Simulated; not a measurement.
closo-2,3-C2B3 (C₂H₅B₃), relaxed as a singlet with RKS r2SCAN-D4/def2-SVP, starting from the GFN2-xTB geometry. Force threshold 0.02 eV/Å.

Another isomer (singlet) lies 2.43 eV lower at PBE0-D4/def2-TZVP; other spin states weren't run for this one.

Start:

```xyz
10

B     0.4520    1.0869    0.4485
B    -0.4511   -1.1310   -0.3317
B     0.0142   -0.3747    1.0315
C     0.7325   -0.1171   -0.5052
C    -0.7439    0.4052   -0.2956
H     1.4661   -0.1504   -1.2863
H    -1.5004    0.9139   -0.8599
H     0.8530    2.1665    0.5867
H    -0.8588   -2.0497   -0.9110
H     0.0364   -0.7497    2.1230
```

| step | energy (eV) | largest force component (eV/Å) | SCF passes |
| --- | --- | --- | --- |
| 1 | -4176.0859 | 0.955 | 27 |
| 2 | -4176.1826 | 0.274 | 31 |
| 3 | -4176.1930 | 0.062 | 32 |
| 4 | -4176.1937 | 0.021 | 33 |
| 5 | -4176.1937 | 0.020 | 33 |
| 6 | -4176.1938 | 0.002 | 33 |

Force components are those of the run's own axes.

End:

Cartesian coordinates in Å:
```
B 0.455 1.112 0.411
B -0.456 -1.129 -0.373
B 0.013 -0.373 1.019
C 0.737 -0.125 -0.494
C -0.748 0.405 -0.282
H 1.513 -0.178 -1.260
H -1.548 0.913 -0.823
H 0.873 2.211 0.594
H -0.878 -2.085 -0.942
H 0.040 -0.752 2.150
```

By distances, no bond broke or formed. The bond that changes most is B3–H10, from 1.15 to 1.19 Å (atoms count from 1).

No frequencies were taken in this run, so the end may be a saddle point.

Run time 20 s (2 threads of Arm Neoverse V1 on a shared host).
